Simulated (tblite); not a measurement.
Start geometry of `C/C(=C/C=O)O[SiH2]CF` from a force field or distance geometry (Å):
```
atom  x, y, z in Å
C1    -0.9518   -1.7626    0.1367
C2    -0.9937   -0.3011   -0.1101
C3    -2.1793    0.2528   -0.2756
C4    -2.3518    1.6919   -0.5310
O5    -3.4292    2.2613   -0.6874
O6     0.1062    0.5142   -0.1558
Si7    1.5179    0.4625    0.8141
C8     2.9241    0.0904   -0.3805
F9     4.1466    0.4388    0.0759
H10   -1.8822   -2.0615    0.6982
H11   -1.0142   -2.3078   -0.8509
H12   -0.1060   -2.1090    0.7237
H13   -3.1019   -0.3521   -0.2362
H14   -1.4228    2.2687   -0.5526
H15    1.5165   -0.4948    1.9027
H16    1.7641    1.8138    1.3573
H17    2.8245   -0.9997   -0.6119
H18    2.6244    0.6007   -1.3282
```

What comes out of this run: GFN2-xTB geometry optimisation, gas phase in tblite 0.8.0?

```
atom  x, y, z in Å
C1    -1.2962   -1.6039    0.9140
C2    -1.1062   -0.3554    0.1188
C3    -2.1304    0.3244   -0.4316
C4    -1.9641    1.5406   -1.2039
O5    -2.8638    2.1673   -1.7101
O6     0.1506    0.0780   -0.0380
Si7    1.6145   -0.4024    0.5014
C8     2.7373    0.8703   -0.3690
F9     4.0520    0.6467   -0.0131
H10   -2.3465   -1.8670    0.9805
H11   -0.7463   -2.4203    0.4483
H12   -0.8934   -1.4627    1.9158
H13   -3.1397   -0.0343   -0.3035
H14   -0.9129    1.8722   -1.3012
H15    1.9252   -1.7651    0.0678
H16    1.6979   -0.2840    1.9571
H17    2.6993    0.7993   -1.4595
H18    2.5139    1.9025   -0.0855
```

The energy falls by 0.680 eV over 235 L-BFGS steps, the largest force on an atom goes from 2.60 to 0.007 eV/Å, and the atoms move by 1.230 Å rms after alignment. The bond that changes most is O6–Si7 (silyl ether oxygen to oxygen-bound silicon), which shortens by 0.081 Å. Bonds longer at the end by more than 0.005 Å: 6 of 17; shorter: 10. Among the angles that change most is Si7–C8–H18, from 104.3° to 113.0°. Among the dihedrals that turn most is C2–O6–Si7–H15, from -6° to 60°. Rotational constants go from 2716, 552.1, 485.9 to 2141, 627.5, 491.1 MHz. The orientation of the end geometry is arbitrary; only internal coordinates are fixed.

The run took 1.5 s on an Arm Neoverse V2 with one thread, shared host with 32 logical CPUs at a one-minute load of 23.

Its GFN2-xTB frequencies are all real (lowest 32 cm⁻¹). One conformer, not necessarily the lowest. 3 starts were optimised and ended at 0.00, 0.83 and 0.90 kcal/mol (GFN2-xTB); the lowest of these is shown.

These are computed values.
